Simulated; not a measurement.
Cn, 112 electrons, occupied as [Rn] 5f14 6d10 7s2 (a chosen configuration; the ground configuration is not known). All-electron calculation, scalar-relativistic Kohn-Sham, LDA (Slater exchange, Perdew-Wang correlation), spin-polarised, spherical densities, finite nucleus; Fermi nuclear charge, rms radius 6.07 fm (estimated from 0.836 A^(1/3) + 0.57 fm). Program: a radial shooting solver on a logarithmic mesh with Libxc functionals. Some entries of the table are withheld. Estimate them.

orbital  occ.  eigenvalue (hartree)  <r^2> (bohr^2)
1s          2                   (1)       0.0001408
2s          2             -1436.199        0.002047
2p          6                   (2)        0.002131
3s          2             -384.6432         0.01333
3p          6                   (3)         0.01601
3d         10             -231.6966         0.01369
4s          2             -109.5851         0.05955
4p          6             -78.81904         0.07552
4d         10             -56.81825         0.08148
4f         14             -36.37309         0.07364
5s          2             -28.26134             (4)
5p          6             -17.99340          0.3087
5d         10              -9.98571          0.3971
6s          2              -5.00332          0.9564
5f         14                   (5)          0.5858
6p          6              -2.26004           1.522
7s          2              -0.35095           6.856
6d         10              -0.30615           3.612
7p          0              -0.03530           24.94

Answer. 
(1) 1s eigenvalue (hartree): -7056.174
(2) 2p eigenvalue (hartree): -1079.780
(3) 3p eigenvalue (hartree): -289.5659
(4) 5s <r^2> (bohr^2): 0.2293
(5) 5f eigenvalue (hartree): -2.67248

Timing: the run behind this took 0.37 s (wall time) on one thread (processor not recorded).
